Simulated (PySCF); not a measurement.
**NaAt and its ions**

RHF-MP2; basis Na def2-SVP, At def2-SVP with ECP60; scalar-relativistic core potentials; PySCF 2.14. Neutral (RHF): singlet (closed shell), Re = 2.842 Å, ωe = 232 cm⁻¹, De = 2.92 eV.

NaAt⁺ (UHF): doublet (π ↑), Re = 3.291 Å, ωe = 119 cm⁻¹. The energies at the minima are -423.34222 hartree for NaAt and -423.07149 for NaAt⁺.

(1) Work out the adiabatic ionisation energy, without and with harmonic zero-point energies (1 hartree = 27.2114 eV, 1 eV = 8065.5 cm⁻¹), and the change of the bond length.

Correlated steps freeze 5 core orbitals. Correlated levels converge slowly with the basis: in double zeta they bind strong bonds too weakly, by up to about 1 eV, and carry superposition errors of some tenths. These are scalar-relativistic numbers at best; spin–orbit coupling would shift them, the dissociation energy most. Where the molecule has an RHF reference, its open-shell atoms are computed with UHF. States were picked by a PBE0 search and need not be the measured ground states.

Neutral and ion stand on different kinds of reference determinant, which adds to the error of the difference.

Results:

(1) At MP2: 0.27073 hartree = 7.367 eV between the minima; the zero-point term (119.0 − 232.0)/2 cm⁻¹ = -0.007 eV makes it 7.360 eV. Re changes by +44.9 pm against the neutral. The electron leaves a π orbital, and the ion is left as a loose complex of an ion and an atom.
